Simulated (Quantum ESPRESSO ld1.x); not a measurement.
Q: These are the eigenvalues of the occupied orbitals of an atom or ion with whole-number occupations (eV). Method: Dirac Kohn-Sham, revPBE, spin-unpolarised, spherical densities, point nucleus; computed with ld1.x of Quantum ESPRESSO 7.5.

1s1/2: -154191.515
2s1/2: -30402.160
2p1/2: -29399.194
2p3/2: -22555.661
3s1/2: -8202.412
3p1/2: -7752.914
3p3/2: -6129.208
3d3/2: -5462.777
3d5/2: -5159.605
4s1/2: -2474.270
4p1/2: -2266.664
4p3/2: -1818.028
4d3/2: -1502.885
4d5/2: -1424.804
4f5/2: -1011.027
4f7/2: -988.814
5s1/2: -832.204
5p1/2: -744.114
5p3/2: -617.938
5d3/2: -489.032
5d5/2: -468.985
6s1/2: -341.189
6p1/2: -306.080
6p3/2: -268.050
6d3/2: -218.064
6d5/2: -212.215
7s1/2: -179.440

Which element is it, and in what charge state? The configuration may be excited. Open shells, if any, are shared by 2j + 1.

A: Z = 103, lawrencium, charge +14: Lr14+ in [Rn] 6d1 7s2. The list shows which subshells hold electrons but not how many an open one holds; the 1s level, -5666.4 hartree, gives Z - s = 106.5 by -(Z - s)^2/2, which with screening and relativity narrows Z to a few neighbours, and the depths of the outer levels then fix element, charge and occupations together.

Timing: the calculation behind this took 1 s of wall time on one thread (processor not recorded).
